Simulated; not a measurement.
Species: trans-1,3,3,3-tetrafluoropropene, C3H2F4, charge 0, multiplicity 1. 
Coordinates optimised at B3LYP-D3(BJ)/def2-TZVP:
```
C
C 1 1.3197
F 2 1.3360 1 121.33
H 2 1.0810 1 125.77 3 -180.00
H 1 1.0811 2 121.74 4 -180.00
C 1 1.4880 5 116.37 2 -180.00
F 6 1.3480 1 112.87 5 180.00
F 6 1.3505 7 107.24 1 122.95
F 6 1.3505 7 107.24 8 114.10
```
Charge 0, spin multiplicity 1.

Basis-set convergence of Hartree-Fock and CCSD correlation energies (hartree) with the program. Correlated levels leave the core frozen unless marked. Spin-orbit coupling is left out. No relativistic terms.

```tsv
basis	functions	E(HF)	E(corr, CCSD)
aug-cc-pVDZ	179	-512.56821	-1.23418
aug-cc-pVTZ	368	-512.70782	-1.51121
aug-cc-pVQZ	652	-512.74232	-1.60701
```

Extrapolating the two largest sets (X = 3 and 4) as X^-3: E(corr) = (64·(-1.60701) - 27·(-1.51121))/37 = -1.6769 Eh, an estimate of the basis-set limit. The largest set recovers 95.8 % of it, the smallest 73.6 %.
